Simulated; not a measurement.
The aluminium ion Al2+, configuration [He] 2p6 3s1 3p2 (not the ground configuration). Method: Dirac Kohn-Sham, BLYP, spin-unpolarised, spherical densities, point nucleus; open shells fill j = l - 1/2 first; computed with a radial shooting solver on a logarithmic mesh with Libxc functionals.

Unscreened Slater integrals over Kohn-Sham orbitals (eV). Large and small components are both included. Empty in this configuration: 3p3/2.

integral          value
F0(3p1/2,3p1/2)  11.855
F0(3p1/2,3s1/2)  12.397
G1(3p1/2,3s1/2)  8.2702
F0(3p1/2,2p3/2)  16.047
G2(3p1/2,2p3/2)  1.2373
F0(3p1/2,2p1/2)  16.054
G0(3p1/2,2p1/2)  1.2336
F0(3p1/2,3p3/2)  11.843
G2(3p1/2,3p3/2)  6.0299
F0(3s1/2,3s1/2)  13.029
F0(3s1/2,2p3/2)  17.231
G1(3s1/2,2p3/2)  1.3991
F0(3s1/2,2p1/2)  17.237
G1(3s1/2,2p1/2)  1.3987
F0(3s1/2,3p3/2)  12.384
G1(3s1/2,3p3/2)  8.2576
F0(2p3/2,2p3/2)  45.040
F2(2p3/2,2p3/2)  20.868
F0(2p3/2,2p1/2)  45.115
G2(2p3/2,2p1/2)  20.875
F0(2p3/2,3p3/2)  16.018
F2(2p3/2,3p3/2)  2.9892
G0(2p3/2,3p3/2)  1.2300
G2(2p3/2,3p3/2)  1.2374
F0(2p1/2,2p1/2)  45.189
F0(2p1/2,3p3/2)  16.025
G2(2p1/2,3p3/2)  1.2365
F0(3p3/2,3p3/2)  11.831
F2(3p3/2,3p3/2)  6.0247

Timing: the run behind this took 0.12 s of wall time on one thread (processor not recorded).
